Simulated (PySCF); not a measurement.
H₂Cl₂Ge (SMILES [Cl][GeH2][Cl]), singlet, geometry from GFN2-xTB; PBE0/6-31G, IEF-PCM(water) (PySCF).

This input is right and runs as meant.

PySCF was given this input:
```python
from pyscf import gto, scf, dft, solvent

mol = gto.Mole()
mol.atom = '''
    Ge   -0.00860003   -0.58938329    0.02820039
    Cl    1.70729545    0.61500705   -0.03103886
    Cl   -1.68862398    0.66459961   -0.03018686
    H    -0.01992524   -1.38698293    1.31396840
    H    -0.02228886   -1.50606486   -1.17554390
'''
mol.basis = '6-31g'
mol.verbose = 3
mol.build()

mf = dft.RKS(mol)
mf.xc = 'pbe0'
mf = mf.PCM()
mf.with_solvent.method = 'IEF-PCM'
mf.with_solvent.eps = 78.3553
mf.kernel()
```

It converges to -2997.67648 Eh.

Edit:
```diff
 mf.with_solvent.method = 'IEF-PCM'
-mf.with_solvent.eps = 78.3553
+mf.with_solvent.eps = 1.78
 mf.kernel()
```

Predict the outcome of the edited job.

The optical dielectric constant of water was typed for the static one. The run ends without an error, but with the wrong result: -2997.67232 Eh against -2997.67648 Eh for the correct input (2.61 kcal/mol).

Edit:
```diff
 mf.with_solvent.method = 'IEF-PCM'
-mf.with_solvent.eps = 78.3553
+mf.with_solvent.eps = 'water'
 mf.kernel()
```

What happens when this is run?

Eps was given the solvent's name. The run stops with an error: `TypeError: unsupported operand type(s) for -: 'str' and 'float'`.
